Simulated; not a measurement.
A set of 12 reactions (substitution), with CCSD(T)/CBS values in kJ/mol:

| reaction | ΔE |
| --- | --- |
| `CC(C)C(C)(C)C` + `O[SiH2][SeH]` → `C[Se][SiH2]O` + `CC(C)C(C)C` | 14.3 |
| `OC[AsH2]` + `[NH2][GeH3]` → `OC[NH][GeH3]` + `[AsH3]` | 2.8 |
| `BCB(C)Cl` + `C=N` → `BCN=C` + `CBCl` | 82.5 |
| `C[CH2][Al]([Cl])[Cl]` + `CNCO` → `CN(C)CO` + `[CH3][Al]([Cl])[Cl]` | 0.2 |
| `CC1(C)BN1` + `CCCN` → `CCCNC` + `CC1BN1` | 39.7 |
| `CSC(N)F` + `S[SiH2][SeH]` → `C[Se][SiH2]S` + `NC(F)S` | 9.5 |
| `C[Si](C)(O)[SiH3]` + `O[SiH](F)[TeH]` → `C[Te][SiH](O)F` + `C[SiH](O)[SiH3]` | 44.1 |
| `C[CH2][Al]([Cl])[Cl]` + `O[Si](O)(O)O` → `CO[Si](O)(O)O` + `[CH3][Al]([Cl])[Cl]` | 49.3 |
| `C=CC(C)C` + `[OH][Ge][Cl]` → `C[O][Ge][Cl]` + `C=CCC` | 59.1 |
| `COC(=O)C(F)(F)F` + `CCO` → `CCOC(F)(F)F` + `COC=O` | -37.6 |
| `C[NH][GeH2][OH]` + `S[Si]S` → `CS[Si]S` + `[NH2][GeH2][OH]` | -25.3 |
| `FC([SiH3])[TeH]` + H₂S → `FC(S)[TeH]` + SiH₄ | 37.3 |

Program: an electronic-structure code. Geometries: PBE0-D4/def2-TZVP. ΔE: electronic, gas phase. CCSD(T)/CBS is the MP2 limit (def2-TZVPP, def2-QZVPP) plus CCSD(T) − MP2 in def2-TZVPP, frozen cores. This one scheme is used for every species. DFT in def2-TZVPP. def2 core potentials past Kr. For As, Ge, Se, Te outer-core shells are correlated without core-valence functions, which leaves a few kJ/mol of doubt a bond. Scalar relativity is left out up to krypton. Each species was taken in one conformer, which may not be the lowest.

**Question.** Give the mean, mean absolute and largest difference (level minus CCSD(T)/CBS, kJ/mol) for: PBE-D4, PBE0-D4, ωB97X-V, ωB97M-V, B2PLYP, PBE, MP2/def2-TZVPP, CCSD/def2-TZVPP, HF/def2-QZVPP, MP2/def2-QZVPP, SCS-MP2/def2-QZVPP, HF/CBS(def2), MP2/CBS(def2), CCSD/CBS(def2). (An estimate is asked.)

**Answer.** The program gave:
```csv
level,mean,mean absolute,largest
PBE-D4,-1.8,3.6,-7.7
PBE0-D4,-1.0,2.4,6.7
ωB97X-V,-1.9,3.9,5.8
ωB97M-V,-0.3,2.3,8.4
B2PLYP,-2.8,3.5,-8.8
PBE,-2.4,4.5,-11.0
MP2/def2-TZVPP,0.4,2.1,4.5
CCSD/def2-TZVPP,-0.5,2.2,5.6
HF/def2-QZVPP,-6.0,8.3,-15.8
MP2/def2-QZVPP,0.6,2.2,5.1
SCS-MP2/def2-QZVPP,-1.2,1.5,-3.3
HF/CBS(def2),-6.0,8.2,-15.7
MP2/CBS(def2),0.8,2.5,5.8
CCSD/CBS(def2),-0.1,1.1,1.8
```

The largest T1 diagnostic in the set is 0.015, for `S[Si]S` (customary mark 0.02).

CCSD(T)/CBS is a level of theory with its own doubt, and the functionals carry their triple-zeta basis error, so these figures describe this set and don't rank the functionals.

Wall-clock times of runs on species here (3 to 23 atoms): PBE-D4/def2-TZVPP single point (46 runs), 0.2 to 9.5 s each on 2 to 4 threads, plus one NVIDIA H100 GPU for 5 of the runs; B97M-V/def2-TZVPP single point (34 runs), 0.55 to 13 s each on 2 to 4 threads, plus one NVIDIA H100 GPU for 4 of the runs; MP2/def2-QZVPP single point (38 runs), 3.1 to 46 s each on 2 to 4 threads, plus one NVIDIA H100 GPU for 5 of the runs; PBE0-D4/def2-TZVP vibrational analysis (32 runs), 2.9 s to 4.1 min each on 2 to 4 threads, plus one NVIDIA H100 GPU for 2 of the runs. They ran on various AMD EPYC, Arm Neoverse and Intel Xeon processors (where recorded). Some hosts and some GPUs were shared, so the times are rough. The program was a development build.
